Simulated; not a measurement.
The numbers below are computed, except where a source is named.
Lr4+, configuration [Rn] 5f13.

Code: a radial shooting solver on a logarithmic mesh with Libxc functionals. Model: Dirac Kohn-Sham, exchange-only PBE, spin-unpolarised, spherical densities, finite nucleus; open shells fill j = l - 1/2 first; Fermi nuclear charge, rms radius 5.95 fm (estimated from 0.836 A^(1/3) + 0.57 fm).

Energy parts (eV):
part                   energy
total             -1026327.47
kinetic            1350970.31
electron-nucleus  -2733176.70
Hartree             371836.11
exchange            -15957.20

Orbitals (lengths in bohr, moments of r in powers of bohr; <r^-3> diverges for s and p1/2):
| orbital | occ. | eigenvalue (eV) | <r^-3> | <r> | <1/r> |
|---|---|---|---|---|---|
| 1s1/2 | 2 | -153295.7 | - | 0.01143 | 152.6 |
| 2s1/2 | 2 | -29981.91 | - | 0.04704 | 39.72 |
| 2p1/2 | 2 | -29084.53 | - | 0.03733 | 39.87 |
| 2p3/2 | 4 | -22254.33 | 53710 | 0.04918 | 26.01 |
| 3s1/2 | 2 | -7860.973 | - | 0.1234 | 14.21 |
| 3p1/2 | 2 | -7436.604 | - | 0.1149 | 14.16 |
| 3p3/2 | 4 | -5817.195 | 14020 | 0.1361 | 10.47 |
| 3d3/2 | 4 | -5150.762 | 2523 | 0.1165 | 10.38 |
| 3d5/2 | 6 | -4847.224 | 1801 | 0.1225 | 9.735 |
| 4s1/2 | 2 | -2159.149 | - | 0.2656 | 6.091 |
| 4p1/2 | 2 | -1958.545 | - | 0.2620 | 5.993 |
| 4p3/2 | 4 | -1513.117 | 3935 | 0.3018 | 4.732 |
| 4d3/2 | 4 | -1197.645 | 681.3 | 0.2947 | 4.562 |
| 4d5/2 | 6 | -1120.033 | 470.8 | 0.3059 | 4.334 |
| 4f5/2 | 6 | -704.3443 | 123.9 | 0.2873 | 4.103 |
| 4f7/2 | 8 | -682.4055 | 114.0 | 0.2926 | 4.018 |
| 5s1/2 | 2 | -537.5461 | - | 0.5359 | 2.782 |
| 5p1/2 | 2 | -452.7741 | - | 0.5497 | 2.672 |
| 5p3/2 | 4 | -334.2509 | 1039 | 0.6324 | 2.185 |
| 5d3/2 | 4 | -210.3088 | 156.3 | 0.6854 | 1.968 |
| 5d5/2 | 6 | -192.9085 | 105.7 | 0.7129 | 1.875 |
| 5f5/2 | 6 | -54.6707 | 16.54 | 0.9427 | 1.400 |
| 5f7/2 | 7 | -51.8796 | 14.77 | 0.9699 | 1.360 |
| 6s1/2 | 2 | -110.9798 | - | 1.161 | 1.171 |
| 6p1/2 | 2 | -84.4972 | - | 1.273 | 1.054 |
| 6p3/2 | 4 | -64.6254 | 163.2 | 1.517 | 0.8513 |

The highest occupied level is 5f7/2 at -51.880 eV. The electron density at the nucleus is 1.574e+07 e/bohr^3. The density falls to 0.001 e/bohr^3 at r = 3.11 bohr.

Cost: the run behind this needed 0.18 s (wall time) on one thread (processor not recorded).
